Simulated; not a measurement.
Reactions of C2H7NSi2 (`N=C=C[SiH2][SiH3]`).

Computed with an electronic-structure code on PBE0-D4/def2-TZVP structures; ΔE is electronic, products minus reactants. CCSD(T)/CBS is the MP2 limit (def2-TZVPP, def2-QZVPP) plus CCSD(T) − MP2 in def2-TZVPP, frozen cores. This one scheme is used for every species. Functionals use def2-TZVPP. B3LYP here is the variant with VWN-RPA as its local correlation; programs differ in this. For Ga, Ge, Se outer-core shells are correlated without core-valence functions, which leaves a few kJ/mol of doubt a bond. Scalar relativity is left out up to krypton. Each species was taken in one conformer, which may not be the lowest.

```csv
reaction,MP2/CBS(def2) (kJ/mol),PBE0-D4 (kJ/mol),HF/CBS(def2) (kJ/mol),B3LYP-D4 (kJ/mol),CCSD(T)/CBS(def2) (kJ/mol)
`N=C=C[SiH2][SiH3]` → `CC1=N[SiH2][SiH2]1`,-67,-57,-43,-41,-63
`N=C=C[SiH2][SiH3]` + `[SH][GeH3]` → `[SiH3][SiH2][S][GeH3]` + `C=C=N`,-45,-44,-35,-42,-44
`N=C=C[SiH2][SiH3]` + `[Cl][GaH2]` → `[SiH3][SiH2]Cl` + `N=C=[CH][GaH2]`,14,22,30,22,18
`N=C=C[SiH2][SiH3]` → `C1=N[SiH2]C[SiH2]1`,-169,-145,-146,-135,-160
`N=C=C[SiH2][SiH3]` → `NC1=C[SiH]1[SiH3]`,35,35,69,58,44
`N=C=C[SiH2][SiH3]` + H₂Se → `[SiH3][SiH2][SeH]` + `C=C=N`,-43,-43,-42,-40,-43
`N=C=C[SiH2][SiH3]` + `OBOCF` → `OBO[SiH2][SiH3]` + `N=C=CCF`,-75,-65,-81,-73,-76
`N=C=C[SiH2][SiH3]` → `NC#C[SiH2][SiH3]`,27,46,31,46,34
`N=C=C[SiH2][SiH3]` → `[SiH3]C1=CN1[SiH3]`,176,211,209,207,188
`N=C=C[SiH2][SiH3]` + `O=CO[SiH3]` → `O=CO[SiH2][SiH3]` + `N=C=C[SiH3]`,3,1,4,1,2
```

Largest T1 diagnostic: 0.016, for `O=CO[SiH2][SiH3]`.

Wall times of runs on species here (3 to 12 atoms): PBE0-D4/def2-TZVPP single point (20 runs), 0.56 to 5.5 s each; CCSD(T)/def2-QZVPP single point (3 runs), 7.5 to 54 s each; PBE0-D4/def2-TZVP relaxation (20 runs), 2.7 to 99 s each; PBE0-D4/def2-TZVP vibrational analysis (15 runs), 4.5 s to 3 min each. They ran on 2 to 4 threads of various AMD EPYC, Arm Neoverse and Intel Xeon processors (where recorded). Some hosts were shared with other jobs. The program was a development build.
